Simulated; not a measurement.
ClGeH5Si2 (`Cl[SiH]1[SiH2][GeH2]1`). The species carries charge 0 and has multiplicity 1.

| atom | x (Å) | y (Å) | z (Å) |
| --- | --- | --- | --- |
| Cl1 | 0.721 | 2.395 | -1.704 |
| Si2 | -0.161 | 1.279 | -0.220 |
| Si3 | -0.890 | -0.894 | -0.568 |
| Ge4 | 0.942 | -0.476 | 0.931 |
| H5 | -1.015 | 2.143 | 0.630 |
| H6 | -0.445 | -1.542 | -1.826 |
| H7 | -2.234 | -1.349 | -0.130 |
| H8 | 0.788 | -0.563 | 2.453 |
| H9 | 2.295 | -0.993 | 0.435 |

What are the harmonic wavenumbers in cm⁻¹ at PBE0-D4/def2-TZVP (finite differences of forces, unscaled)? (Best estimate.)

The program gave: 70, 105, 249, 271, 297, 330, 414, 425, 531, 581, 591, 609, 659, 746, 818, 887, 2149, 2173, 2216, 2226, 2245.

Is this a minimum?

Yes, all 21 modes are real.

Give the ideal-gas thermochemistry at 298.15 K and 1 bar (rigid rotor, harmonic oscillator; point group C1, symmetry number 1).

Zero-point energy 111.2 kJ/mol; H(298) − E = 134.0 kJ/mol; entropy 370.0 J/(mol·K), of which translation 172.9, rotation 120.8, vibration 76.4; G(298) − E = 23.7 kJ/mol. Modes under 100 cm⁻¹ are hindered rotations or soft bends, so the harmonic entropy is rough.

And at 400, 500, 600, 800 and 1000 K?


| T (K) | H − E (kJ/mol) | S (J/mol/K) | G − E (kJ/mol) |
| --- | --- | --- | --- |
| 400 | 147.1 | 407.7 | -16.0 |
| 500 | 161.3 | 439.4 | -58.4 |
| 600 | 176.6 | 467.2 | -103.7 |
| 800 | 209.3 | 514.1 | -202.0 |
| 1000 | 244.3 | 553.1 | -308.9 |

Wall times of runs on this molecule (9 atoms): PBE0-D4/def2-TZVP relaxation, 78 s; PBE0-D4/def2-TZVP vibrational analysis, 3.8 min. They ran on 4 threads (processor not recorded). The program was a development build.
